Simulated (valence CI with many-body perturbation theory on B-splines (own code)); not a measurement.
Values are calculated unless marked as measured or tabulated.
## From CI to CI+MBPT in Mt XXIX

Method: valence CI with perturbative core correlation (CI+MBPT): three valence electrons over a frozen Dirac-Fock core [Xe] 4f14 5d10, radial functions for each j: 8 s, 8 p, 9 d, 9 f, 6 g, 3 h, 2 i, with the one-electron correlation potential Σ1, the two-electron term Σ2, the three-electron term Σ3, Breit, model QED; selected CI, second order for the rest, scaled by the run's own slope (own B-spline code, finite nucleus).

No measured spectrum was set against this ion. As an estimate, large intervals hold to a few tenths of a per cent, small ones and those within an open d or f shell to about a per cent. Core correlation moves these levels by up to 13000 cm⁻¹, and in measured spectra 5 to 20 % of such shifts remained as error; rates that hang on mixing are uncertain with them. The start configuration was taken from a lighter ion of the sequence.

Each rung adds one term. CI alone is the Dirac-Coulomb CI over the frozen core; QED comes last and gives the full result, which names the levels. Energies are above (5f5/2^3) J=9/2 on the same rung, in cm⁻¹. A blank means that the level has no clear partner on that rung.

Levels are named by their leading jj configuration (3d3/2^4 stands for four electrons in 3d with j = 3/2), which in mixed levels can hold well under half, so a name can repeat and another be missing. Letters in brackets count levels of one name in rising energy.

| Level | CI alone | + Σ1 | + Σ2 | + Σ3 | + Breit | Full |
| --- | --- | --- | --- | --- | --- | --- |
| (5f5/2^3) J=3/2 | 25120 | 25181 | 24108 | 24335 | 24628 | 24634 |
| (5f5/2^3) J=5/2 | 40938 | 40951 | 39583 | 39712 | 40093 | 40228 |
| (5f5/2^2 6s) J=7/2 | 30977 | 28248 | 36646 | 36931 | 42206 | 47977 |
| (5f5/2^2 5f7/2) J=11/2 [a] | 48861 | 50069 | 50782 | 50840 | 49390 | 49603 |
| (5f5/2^2 6s) J=9/2 | 39005 | 36306 | 45787 | 46013 | 51174 | 56932 |
| (5f5/2^2 6s) J=3/2 | 46700 | 44054 | 52019 | 52290 | 57688 | 63468 |
| (5f5/2^2 5f7/2) J=9/2 [a] | 63271 | 64467 | 65011 | 64881 | 63568 | 63775 |
| (5f5/2^2 6s) J=5/2 | 52946 | 50306 | 58866 | 59114 | 64463 | 70231 |
| (5f5/2^2 5f7/2) J=13/2 | 72388 | 73761 | 73362 | 73387 | 71569 | 71804 |
| (5f5/2^2 5f7/2) J=5/2 [a] | 71893 | 73130 | 72826 | 72878 | 71746 | 71963 |
| (5f5/2^2 5f7/2) J=3/2 [a] | 71443 | 72705 | 72776 | 73249 | 72174 | 72391 |
| (5f5/2^2 5f7/2) J=7/2 [a] | 74009 | 75265 | 75436 | 75303 | 74028 | 74244 |
| (5f5/2^2 5f7/2) J=7/2 [b] | 84548 | 85856 | 84903 | 85003 | 83839 | 84091 |
| (5f5/2^2 5f7/2) J=15/2 | 87061 | 88448 | 86519 | 86556 | 84571 | 84803 |
| (5f5/2^2 5f7/2) J=5/2 [b] |  | 95326 | 92607 | 92840 | 92194 | 92506 |
| (5f5/2^2 5f7/2) J=1/2 | 93201 | 94507 | 93063 | 93601 | 92509 | 92725 |
| (5f5/2^2 5f7/2) J=3/2 [b] | 93771 | 95055 | 93447 | 93777 | 92719 | 92934 |
| (5f5/2^2 5f7/2) J=11/2 [b] | 96211 | 97560 | 95393 | 95706 | 94158 | 94384 |
| (5f5/2^2 5f7/2) J=9/2 [b] | 103123 | 104680 | 102652 | 102728 | 101121 | 101376 |
| (5f5/2 5f7/2 6s) J=11/2 [a] | 87598 | 86122 | 95843 | 96104 | 99822 | 105815 |
| (5f5/2^2 6s) J=1/2 | 91884 | 89394 | 96215 | 96500 | 101974 | 107769 |
| (5f5/2 5f7/2 6s) J=9/2 [a] | 90805 | 89280 | 98753 | 99000 | 102859 | 108838 |
| (5f5/2 5f7/2 6s) J=7/2 [a] | 93172 | 91688 | 100881 | 101165 | 105113 | 111107 |
| (5f5/2 5f7/2^2) J=13/2 [a] | 111213 | 113521 | 114056 | 114049 | 111257 | 111665 |
| (5f5/2 5f7/2 6s) J=9/2 [b] | 100331 | 98837 | 108881 | 109069 | 112862 | 118830 |
| (5f5/2 5f7/2 6s) J=5/2 [a] | 102255 | 100722 | 109678 | 109914 | 113980 | 119947 |
| (5f5/2 6s^2) J=5/2 |  | 84680 | 101762 | 101859 | 111509 | 122285 |
| (5f5/2 5f7/2 6s) J=7/2 [b] | 104951 | 103473 | 113413 | 113625 | 117501 | 123472 |
| (5f5/2 5f7/2^2) J=9/2 [a] | 123099 | 125508 | 126300 | 126125 | 123463 | 123884 |
| (5f5/2 5f7/2^2) J=7/2 [a] | 125422 | 127690 | 128591 | 128522 | 126140 | 126595 |
| (5f5/2 5f7/2^2) J=15/2 | 128312 | 130783 | 129981 | 130074 | 126891 | 127323 |

Question: How does the ionisation energy move along the ladder, and which term matters most?

Answer: CI alone 731.83, + Σ1 734.84, + Σ2 737.29, + Σ3 737.27, + Breit 737.15, + QED 737.24 eV. The largest step is Σ1, 3.00 eV.

The calculation behind this took 2.5 min (wall time) on one thread of Intel Xeon at 2.3 GHz. The host was shared with other jobs, which can slow a run.
